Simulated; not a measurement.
The gradient vanishes at this geometry of C2H8FSi2 (charge +1).

```xyz
13

C      1.9091     0.2263     0.1556
Si     0.9293    -1.4295     0.3635
Si    -0.6619    -0.0630    -0.6942
C     -2.0883     0.7472     0.1420
F      0.7868     1.1238    -0.4734
H      2.1785     0.8004     1.0484
H      2.6921     0.2745    -0.6088
H      0.6803    -1.7438     1.7939
H      1.5178    -2.5289    -0.4427
H     -0.7346    -0.1134    -2.1790
H     -1.9247     0.8860     1.2186
H     -2.9750     0.1041     0.0070
H     -2.3093     1.7162    -0.3309
```
Charge +1, spin multiplicity 1.

Is this stationary point a minimum or a saddle point for PBE-D3(BJ)/def2-TZVP, restricted? Give the evidence from the Hessian.

Minimum. Harmonic wavenumbers (cm⁻¹): 75, 123, 141, 187, 304, 390, 445, 453, 505, 583, 631, 640, 659, 684, 753, 781, 787, 870, 891, 1104, 1225, 1240, 1376, 1382, 1388, 2211, 2213, 2241, 2967, 3041, 3046, 3079, 3131. The finite-difference Hessian keeps the D3 coordination weights fixed. Another start of this set ends 2.24 eV lower at this level (bonds 5 C–H, 3 C–Si, 1 F–Si, 4 H–Si, 1 Si–Si; C1).
